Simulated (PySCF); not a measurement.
B(H)2(Me)(HOMe) (C₂H₉BO), SMILES CB.CO (of its parts, which are bonded in the computed structure), neutral, multiplicity 1.

Geometry: PBE-D3(BJ)/def2-SVP. The structure was generated by enumeration; whether it is a known compound was not checked.

Two levels are set side by side: TDA-PBE/def2-SVPD (PySCF) and TDA-LC-ωPBE/def2-SVPD (PySCF). Vertical, same geometry. The lowest singlet is HOMO→LUMO 100 % with PBE and HOMO→LUMO 61 %, HOMO−1→LUMO 15 % with the other functional; states are paired by order. Differences are taken from unrounded values.

```json
[
 {"quantity": "lowest singlet excitation (eV)", "TDA-LC-ωPBE": "7.56", "TDA-PBE": "5.39", "TDA-PBE minus TDA-LC-ωPBE": "-2.17"},
 {"quantity": "lowest triplet excitation (TDA) (eV)", "TDA-LC-ωPBE": "7.26", "TDA-PBE": "5.30", "TDA-PBE minus TDA-LC-ωPBE": "-1.96"},
 {"quantity": "first bright state (f over 0.05) (eV)", "TDA-LC-ωPBE": "9.08", "TDA-PBE": "7.23", "TDA-PBE minus TDA-LC-ωPBE": "-1.84"},
 {"quantity": "its oscillator strength", "TDA-LC-ωPBE": "0.11", "TDA-PBE": "0.05", "TDA-PBE minus TDA-LC-ωPBE": "-0.06"}
]
```

Functionals without exact exchange tend to place singlet excitations lower, as here. Differences between two approximate levels are no errors against the true value.

Rough cost on one machine, each run with all the roots and properties that it gave: TDA-LC-ωPBE against TDA-PBE about 3 times.
